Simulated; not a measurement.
The input for the isocyanic acid anion (a doublet), with its N–H bond stretched to 1.5 times its length. The search for lower states is off, so the state found may not be the lowest:
Input:
```yaml
crystal:
  periodic: [false, false, false]
  atoms:
    - {symbol: N, position_ang: [-1.10932296, 0.26809662, 0.17063078]}
    - {symbol: C, position_ang: [0.07399388, -0.27621871, 0.20499431]}
    - {symbol: O, position_ang: [1.13555407, -0.00065511, -0.40397735]}
    - {symbol: H, position_ang: [-2.09004106, -0.45523308, 1.12584082]}
basis:
  gaussian:
    orbitals: STO-3G
hamiltonian:
  xc: pbe
total_charge: -1
magnetization: {spin_polarized: true, initial_magnetization: 1}
scf: {lower_state_search: off}
```

Question: What total energy does the program with PBE/STO-3G give?

Answer: -166.0001 Eh

Question: What is the computed <S^2> (PBE/STO-3G)?

Answer: 0.762

Question: Give the number of basis functions at the level PBE/STO-3G.

Answer: 16

A gas-phase anion may not be bound at this level; its values then depend on the basis.
